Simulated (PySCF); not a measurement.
Molecular orbitals of RaH

PBE0 at R = 2.330 Å; Ra cc-pVTZ-X2C, H cc-pVTZ-DK; spin-free X2C with a Gaussian nucleus (PySCF 2.14). State: ²Σ⁺ (doublet), unpaired electrons σ ↑. Only the outer orbitals are listed, counted within each symmetry.

```tsv
spin	orbital	occ.	ε (eV)	on Ra (%)	main shells (%)
α	14σ	1	-36.94	100	100 Ra s
α	9π	1	-18.04	100	100 Ra p
α	9π	1	-18.04	100	100 Ra p
α	15σ	1	-17.84	98	98 Ra p
α	16σ	1	-5.69	36	64 H s, 20 Ra s, 13 Ra d
α	17σ	1	-3.47	96	68 Ra s, 17 Ra d, 11 Ra p
α	10π	0	-0.96	100	72 Ra p, 28 Ra d
α	10π	0	-0.96	100	72 Ra p, 28 Ra d
α	5δ	0	-0.73	100	100 Ra d
β	14σ	1	-36.87	100	100 Ra s
β	9π	1	-17.89	100	100 Ra p
β	9π	1	-17.89	100	100 Ra p
β	15σ	1	-17.75	99	98 Ra p
β	16σ	1	-5.39	39	61 H s, 20 Ra s, 14 Ra d
β	17σ	0	-1.73	95	72 Ra s, 12 Ra p, 11 Ra d
β	18σ	0	-0.30	99	60 Ra p, 38 Ra d
β	10π	0	-0.30	100	52 Ra d, 48 Ra p
```

Q: Which are the highest filled and the lowest empty level, where do they sit, and how wide is the gap?

A: Highest filled α 17σ at -3.47 eV (in %: 68 Ra s, 17 Ra d, 11 Ra p); lowest empty β 17σ at -1.73 eV (in %: 72 Ra s, 12 Ra p, 11 Ra d); the gap at PBE0 is 1.74 eV.

The bond order (Mayer) is 0.89, the ⟨S²⟩ is 0.751 and the charge on Ra (Mulliken, basis-dependent) is 0.33. The charge on Ra (Löwdin, basis-dependent) is 0.32 and the dipole moment (positive dipole means Ra(−)H(+)) is -3.98 D.

Spin–orbit coupling is left out. The state was picked by a PBE0 search and need not be the measured ground state.
